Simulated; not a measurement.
Results of a calculation; reference values are marked as such.
Species: Pb2+. Configuration: [Hg]. Code: a radial shooting solver on a logarithmic mesh with Libxc functionals. Model: non-relativistic Kohn-Sham, PBE, spin-polarised, spherical densities, point nucleus; relativity is left out, which matters for an element this heavy.

Local quantities along the radius. ELF = 1/(1 + alpha^2) is the electron localisation function; alpha = (tau - tau_W)/tau_unif compares the Pauli kinetic energy density with that of the uniform gas (summed over spins).

```
   r/bohr * ELF (the largest magnitude, 1, reaches the edge; | marks zero)
0.0006126 |                                                      *
0.0007132 |                                                      *
0.0008303 |                                                      *
0.0009665 |                                                      *
 0.001125 |                                                      *
  0.00131 |                                                      *
 0.001525 |                                                      *
  0.00179 |                                                      *
 0.002083 |                                                      *
 0.002425 |                                                      *
 0.002823 |                                                      *
 0.003287 |                                                      *
 0.003827 |                                                      *
 0.004455 |                                                      *
 0.005186 |                                                      *
 0.006037 |                                                      *
 0.007029 |                                                      *
 0.008182 |                                                     *
 0.009526 |                                                     *
  0.01118 |                                                   *
  0.01301 |                                                 *
  0.01515 |                                            *
  0.01764 |                                   *
  0.02053 |                          *
   0.0239 |                   *
  0.02783 |                 *
  0.03239 |                    *
  0.03771 |                           *
   0.0439 |                                  *
  0.05111 |                                      *
   0.0595 |                                     *
  0.06927 |                                *
  0.08129 |                        *
  0.09463 |                    *
   0.1102 |                       *
   0.1282 |                              *
   0.1493 |                                    *
   0.1738 |                                    *
   0.2023 |                           *
   0.2356 |                 *
   0.2742 |                  *
   0.3192 |                             *
   0.3717 |                                     *
   0.4327 |                                       *
   0.5037 |                                *
   0.5911 |                   *
   0.6881 |              *
   0.8011 |                      *
   0.9326 |                                  *
    1.086 |                                      *
    1.264 |                                   *
    1.471 |                            *
    1.713 |                   *
    1.994 |               *
    2.322 |               *
    2.703 |                   *
    3.146 |                         *
    3.692 |                              *
    4.298 |                                 *
    5.004 |                               *
    5.825 |                          *
    6.782 |               *
```

On this mesh the ELF has minima near r = 0.028, 0.095, 0.24, 0.69, 2.0 bohr, which separate the shells, and maxima near 0.051 (0.71), 0.15 (0.68), 0.43 (0.72), 1.1 (0.72), 4.3 (0.61).

The calculation behind this took 0.38 s on one thread (processor not recorded).
